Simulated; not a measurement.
C2H7BBrN, SMILES `CCB(N)Br` at its PBE0-D4/def2-TZVP geometry, where that method's forces vanish. Charge 0, multiplicity 1.

```tsv
atom	x (Å)	y (Å)	z (Å)
C1	0.9921	0.9807	-0.9456
C2	0.3421	0.5732	0.3763
B3	-0.8328	-0.4536	0.2340
N4	-0.8817	-1.6735	0.8907
Br5	-2.3480	-0.0212	-0.9207
H6	0.2572	1.4184	-1.6240
H7	1.7847	1.7155	-0.7881
H8	1.4341	0.1198	-1.4536
H9	-0.0573	1.4690	0.8682
H10	1.1016	0.1694	1.0566
H11	-1.6475	-2.3192	0.8026
H12	-0.1445	-1.9784	1.5036
```

Q: For each bond, give half the difference of the two atoms' forces along it (eV/Å; positive pushes the atoms apart) under PBE-D4, r2SCAN-D4, B3LYP-D4, ωB97M-V in def2-TZVPP. (An estimate is asked.)

A: the program gave:
| bond | length (Å) | PBE-D4 | r2SCAN-D4 | B3LYP-D4 | ωB97M-V |
| --- | --- | --- | --- | --- | --- |
| C1–C2 | 1.528 | 0.04 | 0.16 | 0.23 | 0.19 |
| C1–H6 | 1.092 | 0.11 | -0.04 | -0.08 | -0.08 |
| C1–H7 | 1.092 | 0.10 | -0.04 | -0.08 | -0.08 |
| C1–H8 | 1.093 | 0.11 | -0.03 | -0.06 | -0.07 |
| C2–B3 | 1.567 | -0.13 | -0.10 | -0.05 | -0.01 |
| C2–H9 | 1.097 | 0.13 | -0.02 | -0.08 | -0.10 |
| C2–H10 | 1.097 | 0.13 | -0.02 | -0.07 | -0.10 |
| B3–N4 | 1.386 | 0.12 | 0.10 | 0.01 | 0.08 |
| B3–Br5 | 1.953 | 0.06 | 0.08 | 0.19 | 0.04 |
| N4–H11 | 1.005 | 0.18 | -0.03 | -0.01 | -0.04 |
| N4–H12 | 1.006 | 0.18 | -0.02 | -0.02 | -0.05 |

B3LYP here is the variant with VWN-RPA as its local correlation; programs differ in this.

Wall times of runs on this molecule (12 atoms): PBE-D4/def2-TZVPP single point, 3.2 s; PBE0-D4/def2-TZVPP single point, 4.1 s; r2SCAN-D4/def2-TZVPP single point, 6.5 s; B97M-V/def2-TZVPP single point, 13 s; PBE0-D4/def2-TZVP relaxation, 35 s; PBE0-D4/def2-TZVP vibrational analysis, 2.9 min. They ran on 4 threads of Arm Neoverse V2. The hosts were shared, and the program was a development build.
